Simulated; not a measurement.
Results of a calculation; reference values are marked as such.
Lr90+, configuration [Ne] 3s2 3p1.

Code: a radial shooting solver on a logarithmic mesh with Libxc functionals. Model: Dirac Kohn-Sham, PBE, spin-unpolarised, spherical densities, point nucleus; open shells are shared between the two j in proportion to 2j + 1.

Energy parts (eV):
part                       energy
total                  -696959.78
kinetic                1006862.57
electron-nucleus      -1741772.28
Hartree                  44725.49
exchange-correlation     -6775.56

Orbitals (lengths in bohr, moments of r in powers of bohr; r(max) is where P^2 peaks):
orbital,occ.,eigenvalue (eV),r(max),<r^4>
1s1/2,2,-163569.2,0.006448,1.030e-07
2s1/2,2,-39295.90,0.04009,0.00001250
2p1/2,2,-38433.65,0.02750,6.834e-06
2p3/2,4,-31415.88,0.03783,0.00001579
3s1/2,2,-15842.77,0.1102,0.0003534
3p1/2,0.333333,-15540.31,0.1007,0.0002828
3p3/2,0.666667,-13593.09,0.1186,0.0004875
3d3/2,0,-13274.96,0.08876,0.0002698
3d5/2,0,-12878.37,0.09333,0.0003130
4s1/2,0,-8402.347,0.2210,0.004013

The highest occupied level is 3p3/2 at -13593.1 eV. The density falls to 0.001 e/bohr^3 at r = 0.38 bohr. For comparison, the ionisation energy in NIST's Atomic Spectra Database is 15600 eV (theoretical). In exact Kohn-Sham theory the highest level is minus the ionisation energy, but local and semilocal functionals leave it too shallow, through self-interaction and a potential that decays too fast; potentials with the right tail come closer. Summed over all electrons, <r^2> = 0.06762 bohr^2, which gives a Langevin (diamagnetic) susceptibility term of -0.0536 x 10^-6 cm^3/mol.

Beside tabulated values, note that spin-unpolarised runs miss the spin-polarisation part of the exchange energy of open shells.

The calculation behind this took 0.06 s on one thread (processor not recorded).
